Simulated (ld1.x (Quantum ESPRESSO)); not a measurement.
# Pb: ultrasoft pseudisation with LDA (PZ), scalar-relativistic reference atom.

The input file (ld1.x (Quantum ESPRESSO) 7.5):

```
&input
   title='Pb', zed=82., rel=1, dft='PZ', iswitch=3,
   config='[Xe] 4f14 5d10 6s2 6p1.5',
   nld=3, rlderiv=2.35, eminld=-4.0, emaxld=5.0, deld=0.02
 /
 &inputp
   pseudotype=3, tm=.true., lloc=-1, rcloc=1.00,
   nlcc=.true.,
   file_pseudopw='Pb.UPF', file_wfcaegen='ae.wfc', file_wfcncgen='nc.wfc', file_beta='beta', file_chi='chi', file_wfcusgen='us.wfc'
 /
6
6S  1  0   2.00   0.00  1.85  2.15  0.0
6S  1  0   0.00   1.70  1.85  2.15  0.0
6P  2  1   1.50   0.00  1.25  1.30  0.0
6P  2  1   0.00   0.15  1.25  1.30  0.0
5D  3  2  10.00   0.00  1.25  1.70  0.0
5D  3  2   0.00   2.45  1.25  1.70  0.0
 &test
   configts(1)='5d10 6s2 6p1.5'
 /
```

Command:

```bash
ld1.x < Pb.in > Pb.out
```

Resulting log (shortened: banner, matrices, multipoles, cross overlaps and the repeated all-electron block are left out):

```
[... start of the log left out ...]
       Setting wfc to zero for this iteration
       (This warning will only be printed once per wavefunction)

       Zero norm: self consistency problem; state:  3 (l=  1, j=0.0)

     ------------------- End of pseudopotential generation -------------------

     Computing logarithmic derivative in   2.33859

       Warning: n=3, l=2 expected 0 nodes, found 1
       Setting wfc to zero for this iteration
       (This warning will only be printed once per wavefunction)

       Zero norm: self consistency problem; state:  1 (l=  2, j=0.0)
       Zero norm: self consistency problem; state:  3 (l=  1, j=0.0)
       Zero norm: self consistency problem; state:  1 (l=  2, j=0.0)

       Warning: n=1, l=0 expected 0 nodes, found 1
       Setting wfc to zero for this iteration
       (This warning will only be printed once per wavefunction)

       Zero norm: self consistency problem; state:  2 (l=  0, j=0.0)
       Zero norm: self consistency problem; state:  3 (l=  1, j=0.0)
       Zero norm: self consistency problem; state:  1 (l=  2, j=0.0)
       Zero norm: self consistency problem; state:  2 (l=  0, j=0.0)
       Zero norm: self consistency problem; state:  3 (l=  1, j=0.0)
       Zero norm: self consistency problem; state:  1 (l=  2, j=0.0)
       Zero norm: self consistency problem; state:  2 (l=  0, j=0.0)
       Zero norm: self consistency problem; state:  3 (l=  1, j=0.0)

 %%%%%%%%%%%%%%%%%%%%%%%%%%%%%%%%%%%%%%%%%%%%%%%%%%%%%%%%%%%%%%%%%%%%%%%%%%%%%%
     Error in routine run_pseudo (1):
     Errors in PS-KS equation
 %%%%%%%%%%%%%%%%%%%%%%%%%%%%%%%%%%%%%%%%%%%%%%%%%%%%%%%%%%%%%%%%%%%%%%%%%%%%%%

     stopping ...
```

The run stopped because the pseudo-atom solver did not find the valence states with the expected number of nodes, which is the usual sign of a ghost state.

The run took about 0.64 s on one core of a shared server CPU.
